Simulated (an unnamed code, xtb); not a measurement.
C2H6B2: which of two structures lies lower

Structure a is `BC(B)=C`, a singlet and structure b is a singlet given by its coordinates. Both are isolated molecules in the gas phase, relaxed with r2SCAN-D4/def2-SVP; the shapes shown needn't be the lowest conformers.

a (Å):

```xyz
10

C     0.9604    2.0228   -1.4031
C     1.3327    2.9578   -2.3251
B    -0.5264    2.0141   -0.9402
B     2.0517    1.0378   -0.8893
H    -1.3004    2.8275   -1.3973
H    -0.9286    1.2109   -0.1317
H     1.7933    0.1810   -0.0772
H     3.1852    1.1281   -1.3096
H     2.3635    3.0260   -2.7016
H     0.6192    3.6868   -2.7358
```

b (Å):

```xyz
10

C     1.9375    1.2705   -0.6726
C     1.6993    2.4961   -1.2065
B     0.4524    1.3135   -0.9022
B     0.5062    2.5252   -2.3067
H     0.0385    1.2642   -2.1729
H    -0.4738    1.1991   -0.1427
H     2.6965    0.9390    0.0368
H     2.1599    3.4477   -0.9015
H     0.9941    2.2817   -3.3909
H    -0.3801    3.3469   -2.2547
```

Close contacts (Å): C1–C2 1.36, C1–B3 1.50, C2–B3 1.75, C2–B4 1.62, B3–B4 1.86, C1–H7 1.09, C2–H8 1.10, B3–H5 1.34, B3–H6 1.20, B4–H5 1.35, B4–H9 1.21, B4–H10 1.21.

Energies in hartree; the thermal terms are from r2SCAN-D4/def2-SVP harmonic frequencies (ideal gas, rigid rotor, one conformer each, 298.15 K, 1 atm) and include the zero-point energy:

```
                               a           b
E, CCSD(T)/def2-TZVP  −129.160597  −129.161244
   zero-point energy     0.072814     0.075159
        H(298 K) − E     0.079665     0.080451
        G(298 K) − E     0.045414     0.049382
```

Task: Work out ΔE, ΔE₀, ΔH and ΔG for a → b in kcal/mol (1 Eh = 627.51 kcal/mol) and the equilibrium ratio [b]/[a].

Result: 1. ΔE = −129.161244 − (−129.160597) = −0.000647 Eh = −0.41 kcal/mol.
2. ΔE₀ = ΔE + ΔZPE = −0.000647 + (+0.002345) Eh = +1.07 kcal/mol.
3. ΔH = ΔE + (+0.000786) Eh = +0.09 kcal/mol.
4. ΔG = ΔE + (+0.003968) Eh = +2.08 kcal/mol, so ΔS = (ΔH − ΔG)/T = −28.0 J/(mol K).
5. kT = 0.9442 mEh, so K = [b]/[a] = exp(−ΔG/kT) = exp(−3.52) ≈ 0.03.

Structure a is favoured at this temperature, against the order of the electronic energies. An error of 1 kcal/mol in ΔG would change K by a factor of 5.4. Mirror images and further conformers aren't counted.

Other levels gave ΔE = −9.0 (r2SCAN-D4/def2-SVP); +20.7 (HF/def2-TZVP); −3.3 (MP2/def2-TZVP) kcal/mol. The correlated steps freeze 4 core orbitals. Programs: unnamed code.

The unnamed code was a development build.
